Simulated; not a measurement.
Someone proposes this structure and relaxes it. [TiOCl]+, start shape: linear.

```xyz
3

Ti     0.0000     0.0000     0.1883
O      0.0000     0.0000     2.1488
Cl     0.0000     0.0000    -2.3371
```
Charge +1, spin multiplicity 1.

Problem. Where does a relaxation with PBE/def2-TZVP, restricted as run take it?

Solution. After 7 energy evaluations the energy has fallen by 55.2 kcal/mol and the intended bonds are there, in a shape that is linear. The end point (C∞v): saddle of order 2, 316i, 316i cm⁻¹. The lowest imaginary mode moves mainly O2, Ti1. The symmetry of the start probably held the run here.
Displaced along the imaginary mode, the structure relaxes by a further 32.7 kcal/mol and now the bonds are those of the previous point, in a shape that is bent, 108° (now against before: Cl–Ti 2.14 against 2.23 Å; sorted bond angles differing by up to 72°). The end point (Cs): minimum.

Final geometry:
```xyz
3

Ti     0.0000     0.6437     0.2776
O      0.0000    -0.4934     1.3700
Cl     0.0000    -0.3002    -1.6476
```

Bonds are judged by distance (1.2 times the sum of covalent radii, 1.32 for bridging hydrogen, 1.5 where pieces are held stiffly; atoms across a flat four-ring of two O, N, S or halogen bridges, and doubly bridged s-block atoms, are not joined).
